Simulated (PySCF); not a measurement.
The aim was a calculation of N$_{2}$ (SMILES N#N), singlet, at a GFN2-xTB geometry with PySCF with MP2/aug-cc-pVDZ.

The PySCF input:
```python
from pyscf import gto, scf, mp

mol = gto.M(
    atom='''
N    -0.000000   -0.000000   -0.549110
N     0.000000    0.000000    0.549110
''',
    basis='aug-cc-pvdz',
    charge=0,
    spin=0,
    verbose=4,
    unit='Bohr',
)

mf = scf.RHF(mol)
mf.kernel()

pt = mp.MP2(mf)
pt.kernel()
print('E(MP2) = %.10f' % pt.e_tot)
```

Output, abridged:

```
PySCF version 2.14.0

[INPUT] verbose = 4
[INPUT] num. atoms = 2
[INPUT] num. electrons = 14
[INPUT] charge = 0
[INPUT] spin (= nelec alpha-beta = 2S) = 0
[INPUT] symmetry False subgroup None
[INPUT] Mole.unit = Bohr
[INPUT] Symbol           X                Y                Z      unit          X                Y                Z       unit  Magmom
[INPUT]  1 N      0.000000000000   0.000000000000  -0.290576498288 AA    0.000000000000   0.000000000000  -0.549110000000 Bohr   0.0
[INPUT]  2 N      0.000000000000   0.000000000000   0.290576498288 AA    0.000000000000   0.000000000000   0.549110000000 Bohr   0.0

nuclear repulsion = 44.6176540219628
number of shells = 16
number of NR pGTOs = 70
number of NR cGTOs = 46
basis = aug-cc-pvdz
ecp = {}

******** <class 'pyscf.scf.hf.RHF'> ********
method = RHF
initial guess = minao
damping factor = 0
level_shift factor = 0
DIIS = <class 'pyscf.scf.diis.CDIIS'>
diis_start_cycle = 1
diis_space = 8
diis_damp = 0
SCF conv_tol = 1e-09
SCF conv_tol_grad = None
SCF max_cycles = 50
direct_scf = True
direct_scf_tol = 1e-13
Set gradient conv threshold to 3.16228e-05
Initial guess from minao.
init E= -109.848095902133
  HOMO = -0.556362188998683  LUMO = 0.0930482146600191  gap/eV = 17.67136
cycle= 1 E= -105.598243766443  delta_E= 4.25  |g|= 0.414  |ddm|= 11.5
  HOMO = -0.5370882869878  LUMO = 0.100265836455506  gap/eV = 17.34329
cycle= 2 E= -105.628963212722  delta_E= -0.0307  |g|= 0.0895  |ddm|= 3.96
  HOMO = -0.583780269629543  LUMO = 0.100634069439661  gap/eV = 18.62386
cycle= 3 E= -105.630831955275  delta_E= -0.00187  |g|= 0.0213  |ddm|= 1.53
  HOMO = -0.580679302647894  LUMO = 0.101011402223367  gap/eV = 18.54975
cycle= 4 E= -105.630984858326  delta_E= -0.000153  |g|= 0.0023  |ddm|= 0.479
  HOMO = -0.580666668942039  LUMO = 0.101049894197004  gap/eV = 18.55045
cycle= 5 E= -105.630987348409  delta_E= -2.49e-06  |g|= 0.000245  |ddm|= 0.061
  HOMO = -0.580763901522456  LUMO = 0.101053039957495  gap/eV = 18.55318
cycle= 6 E= -105.630987376671  delta_E= -2.83e-08  |g|= 2.29e-05  |ddm|= 0.00373
  HOMO = -0.580765638828762  LUMO = 0.101052486308951  gap/eV = 18.55322
cycle= 7 E= -105.630987376931  delta_E= -2.6e-10  |g|= 1.83e-06  |ddm|= 0.00117
  HOMO = -0.580766030722478  LUMO = 0.101052521345117  gap/eV = 18.55323
Extra cycle  E= -105.630987376932  delta_E= -1.59e-12  |g|= 5.27e-07  |ddm|= 4.51e-05
converged SCF energy = -105.630987376932

******** <class 'pyscf.mp.mp2.RMP2'> ********
nocc = 7, nmo = 46
E(RMP2) = -105.837255783027  E_corr = -0.206268406095121
E(SCS-RMP2) = -105.83364436424  E_corr = -0.202656987307837
E_corr(same-spin) = -0.0517674230842016
E_corr(oppo-spin) = -0.154500983010919
E(MP2) = -105.8372557830
```

Task: Find the mistake and give the fix.

Result: unit='Bohr' was typed over coordinates in ångström. The run ends without an error, but with the wrong result: -105.83726 Eh against -109.28266 Eh for the correct input (3.45 Eh). Signs: nuclear repulsion 44.62 Eh in place of 23.61 Eh; MP2 correlation energy -0.2063 Eh in place of -0.3221 Eh. Mend: drop the unit.
```diff
     spin=0,
-    unit='Bohr',
 )
```
